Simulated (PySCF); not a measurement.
Protons, H atoms and electrons added to or taken from c1ccsc1. Gas-phase values, no solvent. One relaxed conformer stands for each flexible species; it need not be the lowest. Strings in code marks are SMILES.

The four lowest singlet excitations (Tamm–Dancoff). The numbers are results of PBE-D3(BJ)/def2-TZVP // B3LYP-D3(BJ)/def2-TZVP (PySCF 2.14.0), not measurements. Excitations are Tamm–Dancoff values on a coarser integration grid. The basis has no diffuse functions, so Rydberg states are missing or too high.

| state | energy (eV) | wavelength (nm) | oscillator strength |
|---|---|---|---|
| S1 | 4.92 | 252 | 0.178 |
| S2 | 5.36 | 231 | 0.002 |
| S3 | 6.08 | 204 | 0.000 |
| S4 | 6.15 | 201 | 0.059 |

Task: Which member gives these states?
A. `C1=CSC[CH+]1`
B. `C1=CS[CH+]C1` (not the most basic site)
C. `c1cc[sH+]c1` (not the most basic site)

Result: A, `C1=CSC[CH+]1`
